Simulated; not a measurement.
All-electron atom: Eu I in [Xe] 4f7 6s2.

All-electron calculation, Dirac Kohn-Sham, PBE, spin-unpolarised, spherical densities, finite nucleus; open shells fill j = l - 1/2 first; Fermi nuclear charge, rms radius 5.1115 fm. Program: a radial shooting solver on a logarithmic mesh with Libxc functionals.

Energy parts (Ry):
| part | energy |
|---|---|
| total | -21702.9133 |
| kinetic | 23595.2248 |
| electron-nucleus | -53257.0153 |
| Hartree | 8445.2817 |
| exchange-correlation | -486.4045 |

Orbitals (lengths in bohr, moments of r in powers of bohr; <r^-3> diverges for s and p1/2):
[
 {"orbital": "1s1/2", "occ.": "2", "eigenvalue (Ry)": "-3550.932", "<1/r>": "70.22", "<r>": "0.02232", "<r^-3>": "-", "small-component weight": "5.50e-02"},
 {"orbital": "2s1/2", "occ.": "2", "eigenvalue (Ry)": "-582.8088", "<1/r>": "16.72", "<r>": "0.09459", "<r^-3>": "-", "small-component weight": "1.21e-02"},
 {"orbital": "2p1/2", "occ.": "2", "eigenvalue (Ry)": "-552.9448", "<1/r>": "16.70", "<r>": "0.07907", "<r^-3>": "-", "small-component weight": "1.22e-02"},
 {"orbital": "2p3/2", "occ.": "4", "eigenvalue (Ry)": "-505.3160", "<1/r>": "14.82", "<r>": "0.08580", "<r^-3>": "9386", "small-component weight": "1.13e-02"},
 {"orbital": "3s1/2", "occ.": "2", "eigenvalue (Ry)": "-128.2213", "<1/r>": "6.087", "<r>": "0.2492", "<r^-3>": "-", "small-component weight": "3.82e-03"},
 {"orbital": "3p1/2", "occ.": "2", "eigenvalue (Ry)": "-115.3157", "<1/r>": "6.002", "<r>": "0.2388", "<r^-3>": "-", "small-component weight": "3.76e-03"},
 {"orbital": "3p3/2", "occ.": "4", "eigenvalue (Ry)": "-105.6069", "<1/r>": "5.528", "<r>": "0.2517", "<r^-3>": "1975", "small-component weight": "3.52e-03"},
 {"orbital": "3d3/2", "occ.": "4", "eigenvalue (Ry)": "-83.26380", "<1/r>": "5.404", "<r>": "0.2236", "<r^-3>": "330.6", "small-component weight": "3.40e-03"},
 {"orbital": "3d5/2", "occ.": "6", "eigenvalue (Ry)": "-81.15128", "<1/r>": "5.285", "<r>": "0.2276", "<r^-3>": "295.1", "small-component weight": "3.33e-03"},
 {"orbital": "4s1/2", "occ.": "2", "eigenvalue (Ry)": "-25.43955", "<1/r>": "2.538", "<r>": "0.5661", "<r^-3>": "-", "small-component weight": "1.20e-03"},
 {"orbital": "4p1/2", "occ.": "2", "eigenvalue (Ry)": "-20.45361", "<1/r>": "2.431", "<r>": "0.5792", "<r^-3>": "-", "small-component weight": "1.13e-03"},
 {"orbital": "4p3/2", "occ.": "4", "eigenvalue (Ry)": "-18.31266", "<1/r>": "2.271", "<r>": "0.6085", "<r^-3>": "436.4", "small-component weight": "1.05e-03"},
 {"orbital": "4d3/2", "occ.": "4", "eigenvalue (Ry)": "-10.10417", "<1/r>": "2.050", "<r>": "0.6484", "<r^-3>": "61.61", "small-component weight": "8.81e-04"},
 {"orbital": "4d5/2", "occ.": "6", "eigenvalue (Ry)": "-9.72019", "<1/r>": "2.010", "<r>": "0.6589", "<r^-3>": "54.24", "small-component weight": "8.59e-04"},
 {"orbital": "5s1/2", "occ.": "2", "eigenvalue (Ry)": "-3.27177", "<1/r>": "0.9625", "<r>": "1.383", "<r^-3>": "-", "small-component weight": "2.49e-04"},
 {"orbital": "5p1/2", "occ.": "2", "eigenvalue (Ry)": "-1.93923", "<1/r>": "0.8424", "<r>": "1.563", "<r^-3>": "-", "small-component weight": "1.94e-04"},
 {"orbital": "5p3/2", "occ.": "4", "eigenvalue (Ry)": "-1.66110", "<1/r>": "0.7845", "<r>": "1.664", "<r^-3>": "55.69", "small-component weight": "1.73e-04"},
 {"orbital": "6s1/2", "occ.": "2", "eigenvalue (Ry)": "-0.26600", "<1/r>": "0.2934", "<r>": "4.271", "<r^-3>": "-", "small-component weight": "2.47e-05"},
 {"orbital": "4f5/2", "occ.": "6", "eigenvalue (Ry)": "-0.21137", "<1/r>": "1.414", "<r>": "0.9717", "<r^-3>": "6.921", "small-component weight": "4.68e-04"},
 {"orbital": "4f7/2", "occ.": "1", "eigenvalue (Ry)": "-0.16640", "<1/r>": "1.392", "<r>": "0.9951", "<r^-3>": "6.637", "small-component weight": "4.56e-04"}
]

The highest occupied level is 4f7/2 at -2.264 eV. Summed over all electrons, <r^2> = 82.80 bohr^2, which gives a Langevin (diamagnetic) susceptibility term of -65.6 x 10^-6 cm^3/mol. The density falls to 0.001 e/bohr^3 at r = 5.25 bohr.

Run time: the calculation behind this took 0.17 s of wall time on one thread (processor not recorded).
